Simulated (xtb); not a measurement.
xtb input (GFN2-xTB):

```bash
xtb mol.xyz --gfn 2 --ohess tight --chrg 0 --uhf 0
```
mol.xyz:
```
6

C     -0.93575258    -0.03663714    -0.07215531
Si     0.80764107     0.04842378     0.02283523
H     -1.56993363     0.81282352    -0.07048497
H     -1.49876126    -0.98469511    -0.04470294
H      1.70384618    -1.13502886     0.11178233
H      1.58069022     1.26483362     0.00372078
```

End of the output:

```
          :.................................................:

    mode    ω/cm⁻¹     T·S(HO)/kcal·mol⁻¹    T·S(FR)/kcal·mol⁻¹   T·S(vib)
   ------------------------------------------------------------------------
   ------------------------------------------------------------------------

   temp. (K)  partition function   enthalpy   heat capacity  entropy
                                   cal/mol     cal/K/mol   cal/K/mol   J/K/mol
 298.15  VIB   1.69                  758.382      6.953      3.586
         ROT  0.311E+04              888.752      2.981     18.964
         INT  0.526E+04             1647.134      9.934     22.550
         TR   0.284E+27             1481.254      4.968     37.263
         TOT                        3128.3882    14.9021    59.8125   250.2555

       T/K    H(0)-H(T)+PV         H(T)/Eh          T*S/Eh         G(T)/Eh
   ------------------------------------------------------------------------
    298.15    0.498540E-02    0.432321E-01    0.284189E-01    0.148132E-01
   ------------------------------------------------------------------------

         :::::::::::::::::::::::::::::::::::::::::::::::::::::
         ::                  THERMODYNAMIC                  ::
         :::::::::::::::::::::::::::::::::::::::::::::::::::::
         :: total free energy          -5.820664710060 Eh   ::
         ::.................................................::
         :: total energy               -5.835477936130 Eh   ::
         :: zero point energy           0.038246674692 Eh   ::
         :: G(RRHO) w/o ZPVE           -0.023433448622 Eh   ::
         :: G(RRHO) contrib.            0.014813226070 Eh   ::
         :::::::::::::::::::::::::::::::::::::::::::::::::::::

optimized geometry written to: xtbopt.xyz

           -------------------------------------------------
          | TOTAL ENERGY               -5.835477936130 Eh   |
          | TOTAL ENTHALPY             -5.792245857552 Eh   |
          | TOTAL FREE ENERGY          -5.820664710060 Eh   |
          | GRADIENT NORM               0.000051891872 Eh/α |
          | HOMO-LUMO GAP               2.754835116160 eV   |
           -------------------------------------------------

------------------------------------------------------------------------
------------------------------------------------------------------------
 total:
 SCF:
 ANC optimizer:
 analytical hessian:
```
